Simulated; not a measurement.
Program: an electronic-structure code.

Input:

```yaml
crystal:
  periodic: [false, false, false]
  atoms:
    - { symbol: Hf, position_ang: [-0.337086, 0.273742, -0.059291] }
    - { symbol: O, position_ang: [-0.880524, 0.280696, 1.751419] }
    - { symbol: H, position_ang: [-1.12973, 0.229868, 2.657882] }
    - { symbol: Cl, position_ang: [2.042006, 0.176167, -0.191222] }
    - { symbol: Cl, position_ang: [-1.090657, 2.281656, -1.072639] }
    - { symbol: Cl, position_ang: [-1.305814, -1.569553, -1.196626] }
    - { symbol: Br, position_ang: [1.54427, -3.109567, 2.279651] }
    - { symbol: H, position_ang: [-0.187086, 0.373742, -0.059291] }
basis:
  gaussian: { orbitals: def2-SVP }
hamiltonian:
  xc: hf
neb:
  order_check: false
  images: 7
  f_tol: 0.05
  max_iterations: 8
  spring: { min: 2.0, max: 10.0 }
  final_atoms:
    - { symbol: Hf, position_ang: [0.56353282, -0.34992534, -0.02778569] }
    - { symbol: O, position_ang: [-0.54074574, -0.60345821, 2.03507095] }
    - { symbol: H, position_ang: [-1.47110386, -0.7778324, 2.11570074] }
    - { symbol: Cl, position_ang: [1.63748765, -0.37790357, -2.13487128] }
    - { symbol: Cl, position_ang: [0.43002927, 1.9880116, 0.35654912] }
    - { symbol: Cl, position_ang: [-1.49342707, -1.38345291, -0.70355689] }
    - { symbol: Br, position_ang: [2.39144811, -1.54642882, 1.31587996] }
    - { symbol: H, position_ang: [-0.11151919, -0.74210834, 2.87101509] }
  initial_path: idpp
```

Command:

```bash
$ dft run input.yaml --threads 4 --pin off --max-ram 5120MiB --backend cpu --events-out ev --progress --plain --runs-dir out
```

Task: What happens when this is run, and what is wrong with the input?

Result: The last atom was typed 0.18 Å from the first. The program accepted the input, but its numbers aren't properties of this system. The run was cut off at its time limit.

```
WARN: NEB end point (image 0): max|allowed force component| = 4.432e3 eV/Å (the criterion of neb.relax_end_points is 1.000e-2). That is over neb.f_tol: it is no minimum, so the barrier can be far off. Relax it first
NEB end point (image 8): max|allowed force component| = 1.887e-3 eV/Å (the criterion of neb.relax_end_points is 1.000e-2)
NEB iter   1: max|band force component| = 3.499e2 eV/Å  barrier→ = 0.0000 eV  barrier← = 739.6951 eV  Δτ_max = 0.2000 Å  (1527 SCF iters)
NEB iter   2: max|band force component| = 8.584e1 eV/Å  barrier→ = 0.0000 eV  barrier← = 739.6951 eV  Δτ_max = 0.2000 Å  (598 SCF iters)
NEB iter   3: max|band force component| = 5.054e1 eV/Å  barrier→ = 0.0000 eV  barrier← = 739.6951 eV  Δτ_max = 0.1987 Å  (448 SCF iters)
Error: SIGTERM received: run cancelled behind 1263 evaluations of the mean field
```

Time and hardware: the run behind this (8 atoms in its input) was stopped at its time limit after 91 s of wall time on 4 threads of Arm Neoverse V1, with a peak memory of 0.53 GiB. The host was shared, and the program was a development build.
